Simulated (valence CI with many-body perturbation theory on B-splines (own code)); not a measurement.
## E1 line list for Cf16+

Computed by relativistic CI+MBPT: four valence electrons over a frozen Dirac-Fock core [Xe] 4f14 5d10, a basis of 7 s, 7 p, 7 d, 7 f, 4 g, 2 h functions for each j, with the one-electron correlation potential Σ1 (screened to all orders), the two-electron term Σ2, the three-electron term Σ3, Breit, model QED; selected single and double excitations, second order for the rest, scaled by the run's own slope (own B-spline code, finite nucleus).

No measured spectrum was set against this ion. As an estimate, terms of the open shell hold to a few per cent of their energy, and close levels can change places; configurations with another count of f electrons can be misplaced by thousands of cm⁻¹. Among the levels kept, up to 270 cm⁻¹ of a level comes from second order outside the variational space, and about a tenth of that is noise between levels of different J, which matters for small intervals.

Lines 201 to 250 of 500 in falling wavelength, among levels below 470110 cm⁻¹, chosen from the strongest by gf and those to the six lowest levels. Wavelengths and rates use the calculated energies, so an error of 2000 cm⁻¹ moves a line at 420.4 Å by 0.84 % and its rate by three times that or more. Electric multipoles are in the length gauge, E1 and E2 with the static RPA response of the core. Weak lines are less certain than strong ones. Lines between different terms over intervals too small for the method are left out, as are lines whose strength nearly cancels. Where a level lies close to another of its J and parity, the split of strength between their lines is uncertain. The highest levels of a list are the least certain.

Levels are named by their leading jj configuration (3d3/2^4 stands for four electrons in 3d with j = 3/2), which in mixed levels can hold well under half, so a name can repeat and another be missing. Letters in brackets count levels of one name in rising energy.

```tsv
λ vac (Å)	Upper	Lower	A (s⁻¹)	S (a.u.)
420.4	(5f5/2 5f7/2 6s 6p1/2) J=4 [e]	(5f5/2 5f7/2 6s^2) J=5	6.97e+08	2.30e-01
419.3	(5f5/2^3 6s) J=2	(5f5/2^2 6s^2) J=2	6.17e+07	1.12e-02
418.9	(5f7/2 6s 6p1/2 6p3/2) J=2	(5f5/2 6s^2 6p3/2) J=2	7.10e+08	1.29e-01
418.9	(5f5/2^2 6s 6p1/2) J=2 [b]	(5f5/2 6s^2 6p1/2) J=3	7.94e+08	1.44e-01
418.7	(5f5/2 5f7/2^2 6s) J=3 [b]	(5f5/2 5f7/2 6s^2) J=2	3.09e+08	7.83e-02
418.5	(5f5/2 5f7/2 6s 6p3/2) J=4 [b]	(5f5/2 6s^2 6p3/2) J=3	1.64e+08	5.34e-02
418.2	(5f5/2^2 5f7/2 6s) J=4 [d]	(5f7/2^2 6s^2) J=4	1.91e+08	6.20e-02
418.1	(5f5/2 5f7/2^2 6s) J=6 [e]	(5f7/2^2 6s^2) J=6	6.64e+08	3.11e-01
418.1	(5f5/2^2 5f7/2 6s) J=4 [c]	(5f5/2 5f7/2 6s^2) J=3	1.07e+08	3.47e-02
418.1	(5f5/2 5f7/2^2 6s) J=6 [a]	(5f5/2 5f7/2 6s^2) J=6	1.12e+09	5.24e-01
418.1	(5f5/2 5f7/2^2 6s) J=5 [e]	(5f7/2^2 6s^2) J=6	8.10e+08	3.21e-01
417.7	(5f5/2^2 5f7/2 6s) J=5 [b]	(5f7/2 6s^2 6p1/2) J=4	1.92e+08	7.60e-02
417.6	(5f5/2^2 5f7/2 6s) J=3 [a]	(5f5/2^2 6s^2) J=2	1.90e+08	4.78e-02
416.4	(5f5/2 5f7/2 6s 6p1/2) J=2 [c]	(5f7/2 6s^2 6p1/2) J=3	2.67e+08	4.76e-02
416.2	(5f5/2^2 5f7/2 6s) J=3 [d]	(5f5/2 5f7/2 6s^2) J=4	9.40e+08	2.34e-01
415.5	(5f5/2 5f7/2^2 6s) J=3 [e]	(5f7/2^2 6s^2) J=2	4.55e+08	1.13e-01
415.5	(5f5/2 5f7/2 6s 6p3/2) J=4 [e]	(5f5/2 6s^2 6p3/2) J=4	2.79e+08	8.88e-02
415.4	(5f5/2 5f7/2 6s 6p1/2) J=2 [d]	(5f5/2 5f7/2 6s^2) J=3	4.50e+08	7.96e-02
414.9	(5f5/2^2 5f7/2 6s) J=5 [d]	(5f7/2^2 6s^2) J=6	1.98e+08	7.67e-02
414.8	(5f7/2 6s 6p1/2 6p3/2) J=3 [b]	(5f5/2 6s^2 6p3/2) J=3	2.20e+08	5.42e-02
413.9	(5f5/2^2 5f7/2 6s) J=3 [b]	(5f7/2 6s^2 6p1/2) J=4	8.16e+07	2.00e-02
413.8	(5f5/2 5f7/2 6s 6p1/2) J=4 [e]	(5f7/2 6s^2 6p1/2) J=4	1.19e+08	3.74e-02
412.5	(5f5/2^2 5f7/2 6s) J=3 [b]	(5f5/2^2 6s^2) J=2	4.03e+07	9.78e-03
411.5	(5f7/2^2 6s 6p1/2) J=5	(5f5/2 5f7/2 6s^2) J=6	7.10e+08	2.69e-01
411.5	(5f5/2 5f7/2 6s 6p1/2) J=4 [b]	(5f5/2^2 6s^2) J=4	3.68e+07	1.14e-02
411.3	(5f5/2^2 5f7/2 6s) J=4 [b]	(5f5/2 5f7/2 6s^2) J=5	2.09e+08	6.46e-02
410.6	(5f5/2 6s 6p1/2 6p3/2) J=2 [c]	(5f5/2 6s^2 6p3/2) J=1	9.59e+08	1.64e-01
410.5	(5f5/2 5f7/2^2 6s) J=6 [b]	(5f5/2 5f7/2 6s^2) J=6	1.12e+08	4.96e-02
409.9	(5f5/2 6s 6p1/2 6p3/2) J=4 [c]	(5f5/2 6s^2 6p3/2) J=4	1.31e+09	4.01e-01
409.9	(5f5/2^2 5f7/2 6s) J=5 [c]	(5f7/2 6s^2 6p1/2) J=4	4.65e+08	1.74e-01
409.7	(5f7/2^2 6s 6p1/2) J=1 [a]	(5f7/2^2 6s^2) J=2	2.03e+09	2.07e-01
408.8	(5f5/2 5f7/2 6s 6p1/2) J=5 [c]	(5f5/2 5f7/2 6s^2) J=5	3.46e+08	1.28e-01
408.2	(5f5/2^2 5f7/2 6s) J=3 [d]	(5f5/2 5f7/2 6s^2) J=3	5.73e+08	1.35e-01
408.2	(5f5/2 5f7/2 6s 6p3/2) J=3 [b]	(5f5/2 6s^2 6p3/2) J=2	1.48e+08	3.48e-02
407.3	(5f5/2 5f7/2^2 6s) J=7 [e]	(5f7/2^2 6s^2) J=6	5.48e+08	2.74e-01
407.1	(5f5/2 5f7/2^2 6s) J=5 [c]	(5f5/2 5f7/2 6s^2) J=6	1.03e+08	3.76e-02
407.0	(5f5/2 5f7/2^2 6s) J=4 [c]	(5f7/2^2 6s^2) J=4	5.21e+08	1.56e-01
405.8	(5f5/2 5f7/2 6s 6p1/2) J=3 [d]	(5f7/2 6s^2 6p1/2) J=4	2.44e+08	5.64e-02
405.6	(5f5/2 6s 6p1/2 6p3/2) J=3 [c]	(5f5/2 6s^2 6p3/2) J=4	6.76e+08	1.56e-01
405.5	(5f5/2^2 5f7/2 6s) J=5 [d]	(5f7/2^2 6s^2) J=4	1.67e+08	6.06e-02
405.1	(5f5/2 5f7/2^2 6s) J=3 [f]	(5f7/2^2 6s^2) J=2	1.80e+08	4.14e-02
405.0	(5f5/2^2 5f7/2 6s) J=4 [b]	(5f7/2 6s^2 6p1/2) J=4	2.81e+08	8.30e-02
404.8	(5f5/2 5f7/2 6s 6p3/2) J=2 [a]	(5f5/2 6s^2 6p3/2) J=3	6.03e+08	9.87e-02
404.8	(5f5/2^2 5f7/2 6s) J=4 [c]	(5f5/2 5f7/2 6s^2) J=5	1.40e+08	4.12e-02
403.8	(5f5/2 5f7/2 6s 6p1/2) J=2 [a]	(5f5/2 6s^2 6p1/2) J=3	7.67e+07	1.25e-02
403.7	(5f7/2^2 6s 6p1/2) J=4 [b]	(5f5/2 5f7/2 6s^2) J=3	1.68e+08	4.90e-02
403.4	(5f5/2 5f7/2 6s 6p1/2) J=6 [d]	(5f5/2 5f7/2 6s^2) J=5	3.58e+08	1.51e-01
403.3	(5f5/2 5f7/2^2 6s) J=2 [a]	(5f5/2 5f7/2 6s^2) J=2	3.80e+08	6.16e-02
403.3	(5f5/2 5f7/2 6s 6p1/2) J=5 [b]	(5f5/2^2 6s^2) J=4	2.40e+08	8.55e-02
403.2	(5f7/2^2 6s 6p1/2) J=4 [a]	(5f7/2 6s^2 6p1/2) J=3	2.35e+08	6.83e-02
```

Timing: the run behind this needed 5.9 min on one thread of Intel Xeon at 2.3 GHz. The host was shared with other jobs, which can slow a run.
